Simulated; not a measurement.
Ra IV, configuration [Hg] 6p5. All-electron calculation, scalar-relativistic Kohn-Sham, PBEsol, spin-polarised, spherical densities, finite nucleus; open shells are filled with parallel spins first (spin-orbit coupling, left out, can overturn this in heavy ions); Fermi nuclear charge, rms radius 5.7211 fm. Program: a radial shooting solver on a logarithmic mesh with Libxc functionals.

Normalised radial functions P(r) = r R(r), r in bohr:

r,6s down,7s down
0.00171,0.0764,0.0352
0.002336,0.0904,0.0416
0.003192,0.1038,0.0478
0.004395,0.1143,0.0527
0.006005,0.1170,0.0539
0.008203,0.1063,0.0490
0.01121,0.0754,0.0348
0.01531,0.0193,0.0089
0.02108,-0.0612,-0.0282
0.02881,-0.1409,-0.0650
0.03935,-0.1776,-0.0818
0.05376,-0.1177,-0.0542
0.07345,0.0499,0.0231
0.1003,0.2239,0.1033
0.1382,0.2017,0.0925
0.1888,-0.0899,-0.0424
0.2579,-0.3465,-0.1594
0.3523,-0.1475,-0.0637
0.4813,0.3637,0.1715
0.6576,0.4730,0.2039
0.9056,-0.1387,-0.1013
1.237,-0.8086,-0.3590
1.69,-0.9021,-0.1865
2.309,-0.5285,0.3083
3.154,-0.1686,0.6333
4.309,-0.0266,0.5204
5.935,-0.0015,0.2036
8.108,0.0000,0.0367
11.08,0.0000,0.0025

6s down: eigenvalue -58.074 eV, 5 radial nodes at r = 0.0166, 0.0678, 0.174, 0.387, 0.856 bohr, <r> = 1.64 bohr, 90 % of the charge inside 2.33 bohr. 7s down (empty): eigenvalue -19.431 eV, 6 radial nodes at r = 0.0166, 0.0678, 0.174, 0.384, 0.830, 1.92 bohr, <r> = 3.59 bohr, 90 % of the charge inside 5.03 bohr.

The run behind this took 0.3 s on one thread (processor not recorded).
